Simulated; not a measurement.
Results of a calculation; reference values are marked as such.
Kr3+, configuration [Ar] 3d10 4s2 4p2.5 4d0.5 (fractional occupations, a model configuration). Level of theory: non-relativistic Kohn-Sham, r2SCAN, spin-polarised, spherical densities, point nucleus; open shells are filled with parallel spins first; meta-GGA in the generalised Kohn-Sham scheme (a radial shooting solver on a logarithmic mesh with Libxc functionals).

Radial electron density D(r) = 4 pi r^2 rho(r):

r (bohr),D(r) (e/bohr),spin D(r)
0.002851,2.683,-0.0000560
0.003266,3.418,-0.0000692
0.003772,4.396,-0.0000851
0.004356,5.622,-0.000102
0.005031,7.143,-0.000118
0.005764,8.895,-0.000127
0.006657,11.13,-0.000124
0.007688,13.78,-0.0000929
0.008878,16.88,-0.00000848
0.01017,20.19,0.000157
0.01175,24.07,0.000488
0.01357,28.19,0.00108
0.01567,32.39,0.00210
0.01795,36.18,0.00367
0.02073,39.70,0.00631
0.02394,42.38,0.0104
0.02765,43.90,0.0167
0.03168,44.10,0.0253
0.03658,43.03,0.0380
0.04225,40.99,0.0553
0.04879,38.64,0.0774
0.0559,36.95,0.102
0.06456,36.63,0.131
0.07456,38.39,0.158
0.08611,42.19,0.178
0.09865,46.80,0.182
0.1139,51.16,0.165
0.1316,53.10,0.124
0.152,51.35,0.0702
0.1741,46.41,0.0249
0.2011,39.32,0.0120
0.2322,33.02,0.0621
0.2682,29.96,0.181
0.3072,30.73,0.330
0.3548,34.00,0.458
0.4098,36.78,0.481
0.4732,36.38,0.366
0.5422,32.28,0.173
0.6262,25.18,-0.000976
0.7231,17.47,0.00337
0.8351,11.22,0.285
0.9568,7.498,0.791
1.105,5.580,1.43
1.276,4.790,1.96
1.474,4.210,2.17
1.689,3.452,2.03
1.95,2.446,1.59
2.252,1.478,1.05
2.601,0.7576,0.583
2.98,0.3483,0.289
3.441,0.1338,0.119
3.974,0.04562,0.0430
4.59,0.01371,0.0134
5.259,0.003769,0.00374
6.073,0.0007651,0.000763
7.014,0.0001148,0.000115

D(r) has 3 maxima, at r = 0.0302, 0.133, 0.433 bohr, and minima at 0.0615, 0.277 bohr, inside which lie 2.07, 11.06 electrons.

Timing: the calculation behind this took 0.15 s of wall time on one thread (processor not recorded).
